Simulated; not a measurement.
Question: Coulomb parameter of the 5f shell of the nobelium ion No2+ in the model configuration [Rn] 5f13 7s1, as a second difference U = [E(n + 1) + E(n - 1) - 2 E(n)] / (1)^2 with all orbitals relaxed. "Bare": the charge of the atom changes with n. "Screened": the 7s shell takes up the change at fixed total charge, which measures U(5f,5f) + U(7s,7s) - 2 U(5f,7s). Calculated with a radial shooting solver on a logarithmic mesh with Libxc functionals: Dirac Kohn-Sham, PBE, spin-unpolarised, spherical densities, finite nucleus; open shells are shared between the two j in proportion to 2j + 1; Fermi nuclear charge, rms radius 5.9 fm (estimated from 0.836 A^(1/3) + 0.57 fm). Estimate both.

Answer: U(bare) = 15.469 eV, U(screened by 7s) = 4.917 eV.

Cost: 5 timed runs behind this took 0.26 to 0.28 s of wall time each (median 0.27 s), on one thread (processor not recorded).
